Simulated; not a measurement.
Es3+, configuration [Xe] 4f14 5d10 5f(up 5, down 5) 6p6 6s(up 1, down 1) (spins set by hand, not the high-spin state).

All-electron calculation, scalar-relativistic Kohn-Sham, BLYP, spin-polarised, spherical densities, point nucleus. Program: a radial shooting solver on a logarithmic mesh with Libxc functionals.

Energy parts (eV):
total: -920581.66
kinetic: 1124763.43
electron-nucleus: -2366538.25
Hartree: 335912.01
exchange-correlation: -14718.84

Orbitals (lengths in bohr, moments of r in powers of bohr; r(max) is where P^2 peaks; r(90%) holds 90 % of the orbital's charge):
| orbital | occ. | eigenvalue (eV) | <r^4> | <r^2> | r(90%) | r(max) |
|---|---|---|---|---|---|---|
| 1s | 2 | -139417.3 | 1.300e-07 | 0.0002103 | 0.0227 | 0.007034 |
| 2s | 2 | -26852.18 | 0.00001715 | 0.003112 | 0.0801 | 0.04287 |
| 2p | 6 | -21633.81 | 0.00001707 | 0.002917 | 0.0799 | 0.03756 |
| 3s | 2 | -6956.464 | 0.0006040 | 0.01999 | 0.194 | 0.1221 |
| 3p | 6 | -5534.200 | 0.0007703 | 0.02219 | 0.207 | 0.1269 |
| 3d | 10 | -4449.173 | 0.0006015 | 0.01861 | 0.195 | 0.1042 |
| 4s | 2 | -1867.316 | 0.01176 | 0.09083 | 0.405 | 0.2709 |
| 4p | 6 | -1404.890 | 0.01710 | 0.1086 | 0.446 | 0.2936 |
| 4d | 10 | -991.6932 | 0.02104 | 0.1175 | 0.472 | 0.2961 |
| 4f | 14 | -571.1148 | 0.02164 | 0.1117 | 0.476 | 0.2535 |
| 5s | 2 | -450.2277 | 0.1930 | 0.3719 | 0.812 | 0.5523 |
| 5p | 6 | -302.4616 | 0.3282 | 0.4806 | 0.929 | 0.6186 |
| 5d | 10 | -161.6085 | 0.6328 | 0.6493 | 1.10 | 0.6901 |
| 5f | 10 | -33.6541 | 4.250 | 1.446 | 1.74 | 0.8413 |
| 6s | 2 | -86.9882 | 4.506 | 1.774 | 1.79 | 1.156 |
| 6p | 6 | -52.0857 | 11.53 | 2.789 | 2.27 | 1.400 |

The highest occupied level is 5f at -33.654 eV. The density falls to 0.001 e/bohr^3 at r = 3.35 bohr.

Run on one thread of a shared host, so times are rough (Intel(R) Xeon(R) Platinum 8375C CPU @ 2.90GHz): 0.38 s of CPU time, 0.38 s wall, 15 iterations on 2546 mesh points.
